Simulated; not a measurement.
Results of a calculation; reference values are marked as such.
Ionisation ladder of barium, from Ba XLV to Ba LVI. Each ion is in the ground configuration listed by NIST, and IE = E(next ion) - E(this ion), with E = 0 for the bare nucleus. Code: a radial shooting solver on a logarithmic mesh with Libxc functionals. Model: Dirac Kohn-Sham, exchange-only PBE, spin-unpolarised, spherical densities, finite nucleus; open shells fill j = l - 1/2 first; Fermi nuclear charge, rms radius 4.8378 fm.

species    configuration  E (hartree)  IE, Delta-SCF (eV)  IE, NIST (eV)    kind  error (eV)
Ba XLV          [Ne] 3s2   -6286.1710              3559.8           3546  theory       +13.8
Ba XLVI         [Ne] 3s1   -6155.3500              3646.6           3640  theory        +6.6
Ba XLVII            [Ne]   -6021.3395              8338.8           8326  theory       +12.8
Ba XLVIII   [He] 2s2 2p5   -5714.8933              8583.6           8565  theory       +18.6
Ba XLIX     [He] 2s2 2p4   -5399.4533              8830.2           8831  theory        -0.8
Ba L        [He] 2s2 2p3   -5074.9494              9078.4           9077  theory        +1.4
Ba LI       [He] 2s2 2p2   -4741.3237              9763.2           9739  theory       +24.2
Ba LII      [He] 2s2 2p1   -4382.5335             10028.9          10023  theory        +5.9
Ba LIII         [He] 2s2   -4013.9774             10411.5          10376  theory       +35.5
Ba LIV          [He] 2s1   -3631.3622             10620.8        10616.4  theory        +4.3
Ba LV               [He]   -3241.0567               43674        43485.4  theory      +188.8
Ba LVI               1s1   -1636.0589               44519        44561.6  theory       -42.2

Reference values: NIST Atomic Spectra Database (exp. = measured, semi-emp. = semi-empirical, theory = theoretical value adopted there). The ionisation energy per charge of the ion left behind rises most, in proportion, at Ba LV ([He]), from 196.68 to 794.08 eV. Spin polarisation and multiplet splitting are left out, so open shells lie too high by an amount that depends on their filling.

Beside tabulated values, note that spin-unpolarised runs miss the spin-polarisation part of the exchange energy of open shells.

Timing: 12 timed runs behind this took 0.01 to 0.04 s of wall time each (median 0.03 s), on one thread (processor not recorded).
